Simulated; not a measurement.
Other settings, tried on AlH2(NMe2) (C₂H₈AlN).

```yaml
crystal:
  periodic: [false, false, false]
  atoms:
    - {symbol: Al, position_ang: [0.932599, 1.612595, 0.003391]}
    - {symbol: H, position_ang: [1.710544, 2.007984, -1.322613]}
    - {symbol: H, position_ang: [0.895523, 2.472680, 1.337292]}
    - {symbol: N, position_ang: [0.038180, 0.067558, -0.000532]}
    - {symbol: C, position_ang: [-0.709990, -0.423981, 1.130458]}
    - {symbol: C, position_ang: [-0.013992, -0.822576, -1.134215]}
    - {symbol: H, position_ang: [-1.782389, -0.561889, 0.887416]}
    - {symbol: H, position_ang: [-0.648889, 0.276281, 1.978043]}
    - {symbol: H, position_ang: [-0.332521, -1.405584, 1.479939]}
    - {symbol: H, position_ang: [0.564134, -0.418423, -1.979759]}
    - {symbol: H, position_ang: [0.399632, -1.822217, -0.893816]}
    - {symbol: H, position_ang: [-1.052820, -0.982426, -1.485594]}
basis:
  gaussian: {orbitals: STO-3G}
hamiltonian: {xc: {name: PBE0}}
correlation: {method: rpa, electrons: all}
scf: {lower_state_search: full}
```

```sh
$ dft run in.yaml --threads 4 --pin off --events-out ev --progress --plain --max-ram 3916MiB
```

Output, abridged:

```
Functional definition: PBE0
414 factors; integrals over basis functions are off by at most 3.8e-5 eV
mean field evaluation 1: about -10158.0718 eV, gradient 2.3e1 eV
mean field evaluation 2: about -10158.0403 eV, gradient 2.3e1 eV
mean field evaluation 4: about -10159.6823 eV, gradient 3.9e0 eV
mean field evaluation 8: about -10159.7292 eV, gradient 2.1e-2 eV
mean field -10159.72916377 eV, -373.3631602569 hartree, gradient 7.0e-6 eV, S^2 0.000000; 0 other end points of the search recorded, 0 dependent functions left out
reference -10128.79048365 eV, -372.2261847335 hartree; 20, 20 occupied and 12, 12 virtual orbitals, 414 factors
Total energy: -10138.51926566 eV, -372.5837108780 hartree
```

Run time 0.7 s (4 threads of Arm Neoverse V1 on a shared host).

Correlated methods freeze no core orbitals.
